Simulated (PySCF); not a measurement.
**Static response to an electric field**

C5H9NOSi.
Geometry (PBE0-D3(BJ)/def2-SVP, Å), atoms numbered from 1 in this order:
```xyz
17
C5H9NOSi angstrom
C     -1.8774   -1.2339   -0.6060
N     -1.4300    0.0930   -0.2782
C     -2.2080    1.2276   -0.2099
C     -1.4149    2.2714    0.2040
C     -0.0991    1.7616    0.4047
C     -0.1580    0.4168    0.0979
O      0.7684   -0.5592    0.1058
Si     2.3723   -0.3445    0.5637
H     -1.0459   -1.8021   -1.0421
H     -2.2391   -1.7762    0.2833
H     -2.6921   -1.1767   -1.3405
H     -3.2637    1.1906   -0.4681
H     -1.7378    3.3010    0.3434
H      0.7826    2.3132    0.7253
H      2.4430    0.1356    1.9746
H      2.9917   -1.6879    0.4264
H      3.0390    0.6444   -0.3329
```

Level: wB97X-D/def2-SVPD (PySCF), static field, nuclei fixed, core orbitals frozen in the response. The polarisability tensor in these axes (au):

```
x   111.36  -4.96   8.62
y    -4.96 101.88   5.00
z     8.62   5.00  72.62
```

Task: Give the principal values, the mean and the anisotropy Δα = √{½[(α1 − α2)² + (α2 − α3)² + (α1 − α3)²]}.

Result: Principal values 69.69, 101.75 and 114.43 au; mean 95.29 au = 14.12 Å³ = 15.71 × 10⁻⁴⁰ C²·m²/J; Δα = 39.94 au (42 % of the mean).

Task: What is the dipole moment, and where does it point?

Result: (0.06, -1.47, -0.26) D, 1.49 D in size, pointing from the negative to the positive side. Measured along this direction, the outermost atoms are H13 at the negative end and H9 at the positive end.

Task: Estimate the molar refractivity from the static electronic polarisability.

Result: Lorentz–Lorenz: R = (4π/3)N_A α = 2.5225 cm³/(mol·Å³) × 14.12 Å³ = 35.6 cm³/mol, in the limit of long wavelengths.

Task: Refractivity n − 1 of an ideal gas of it at 400 K and 1 atm, from the electronic α?

Result: N = p/kT = 1.8347 × 10¹⁹ cm⁻³, so n − 1 = 2π × N × 14.12 × 10⁻²⁴ cm³ = 1628 × 10⁻⁶ at long wavelengths, for an ideal gas.

Task: What are the principal values of the traceless quadrupole moment, Θ = ½Σq(3rr − r²1), about the centre of nuclear charge?

Result: -7.60, -2.29, 9.88 D·Å. The values depend on the origin, since the dipole doesn't vanish. The electronic extent ⟨r²⟩ about the same centre is 1278 bohr², a root-mean-square distance of 2.29 Å for the 68 electrons.

Task: Form Σ f/ω² (atomic units) for the 6 lowest TDDFT singlets, given as eV and f, and set it beside the mean polarisability, which is this sum over all singlets: 5.34, 0.0002; 6.05, 0.1679; 6.12, 0.0566; 6.43, 0.0074; 6.53, 0.0285; 6.61, 0.0152.

Result: They add up to 5.40 au, 5.7 % of the 95.29 au; the largest single term is 3.39 au, from the state at 6.05 eV. Terms in order: 0.00, 3.39, 1.12, 0.13, 0.50, 0.26 au. Higher excitations give the rest. The strengths listed sum to 0.276.

The structure is a single PBE0-D3(BJ)/def2-SVP conformer in the gas phase; no vibrational or solvent corrections.

Time and hardware: the TDDFT wB97X-D/def2-SVPD run behind this (17 atoms in its input) took 2.4 min of wall time on one thread (processor not recorded).
